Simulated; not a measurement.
Energy profile

The step: CH₄BFO ([CH3][B]([OH])[F]) → BOF + CH₄; bonds formed: C2–H4; bonds broken: B1–C2, O3–H4 (atoms numbered as in the saddle structure below).

```xyz
8
angstrom
B -0.9374 -0.0976 -0.4715
C 0.6223 0.1408 0.4347
O -0.7672 -0.7919 -1.5252
H 0.3369 -0.4937 -0.6778
F -1.9017 0.5180 0.1889
H 1.6291 -0.2226 0.1915
H 0.6675 1.2282 0.4586
H 0.3506 -0.2810 1.4008
```

Electronic energies by CCSD(T) at an estimated basis limit (MP2 extrapolated from triple and quadruple zeta, plus CCSD(T) − MP2 in triple zeta), on PBE0-D4/def2-TZVP structures; CH4BFO, singlet; no counterpoise correction. Program: an electronic-structure code. Basis: def2-TZVPP and def2-QZVPP. Cores are frozen in the correlated methods. Extrapolation: Hartree–Fock as exp(−7.88 √X), correlation as X^−2.97.

(1) Give the profile in kJ/mol, counted from the start structure. (Judge from chemistry; the value comes from the calculation.)

The T1 diagnostic stays at or below 0.016.

## Answers

(1) Computed:
```csv
point,kJ/mol
start structure,0.0
saddle,284.4
end structure,111.3
"separated: BOF (linked as [O][B][F]; B1, O3, F5; singlet) + CH4 (C2, H4, H6, H7, H8; singlet)",116.0
```

For scale, one of the runs: CCSD(T)/def2-TZVPP, 180 basis functions, launched by `dft run in.yaml --threads 2 --pin off --events-out ev --progress --plain --max-ram 4352MiB`. Hardware: 2 CPU threads of an Arm Neoverse V2, shared host. Wall time 53 s; peak host memory 1.9 GiB.
